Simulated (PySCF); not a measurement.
Species: C5H13N2 (doublet state).
Structure used (GFN2-xTB), in Å, numbered top down from 1:
```
atom  x, y, z in Å
C1    -3.1177    0.2298    0.2575
C2    -1.9154   -0.6350   -0.0978
C3    -0.7048    0.2116   -0.4830
N4     0.3770   -0.6399   -0.9398
C5     1.5947    0.0820   -1.3507
C6     2.3957    0.6642   -0.2466
N7     3.2038   -0.2004    0.5027
H8    -3.9649   -0.3901    0.5409
H9    -2.8812    0.8895    1.0899
H10   -3.4098    0.8426   -0.5921
H11   -1.6541   -1.2662    0.7552
H12   -2.1623   -1.2908   -0.9339
H13   -0.9689    0.8730   -1.3150
H14   -0.4222    0.8469    0.3736
H15    0.6216   -1.2981   -0.2042
H16    2.2022   -0.6442   -1.9035
H17    1.2754    0.8668   -2.0422
H18    2.0200    1.5139    0.2997
H19    3.8547    0.2688    1.1167
H20    3.6508   -0.9137   -0.0596
```

The hyperfine couplings belong to this conformer and change with its torsions.

The species is `CCCNC[CH]N` [radical].

Computed, not measured: PySCF, UKS B3LYP, pcH-1 on C H N, non-relativistic, mean-field spin-orbit, GIAO. One conformer (not necessarily the lowest) at the GFN2-xTB geometry, without solvent, vibrations or thermal averaging. The geometry wasn't refined by DFT: couplings that depend on bond lengths, twists or pyramidal angles can differ widely from those at the functional's own minimum. Stability of the SCF solution: not tested.

The Mulliken spin populations are largest on C6 (+0.84) and N7 (+0.16). The angles at C6 add up to 352.4°, so it is slightly pyramidal.

Task: How do the β-proton couplings of this frozen conformer go with θ, the angle between the C–H bond and the normal to the plane of the spin centre's three neighbours, both seen down the bond from centre to carbon?

Result: 
| β H | on | centre | θ (°) | cos²θ | a (G) |
| --- | --- | --- | --- | --- | --- |
| H16 | C5 | C6 | 62 | 0.22 | +4.09 |
| H17 | C5 | C6 | 58 | 0.29 | +7.25 |

Couplings in gauss use g_iso = 2.0027.

The PySCF run behind this (20 atoms in its input) took 78 s of wall time on one thread of Arm Neoverse V1, with a peak memory of 1.1 GiB. The host was shared, so the time is rough.
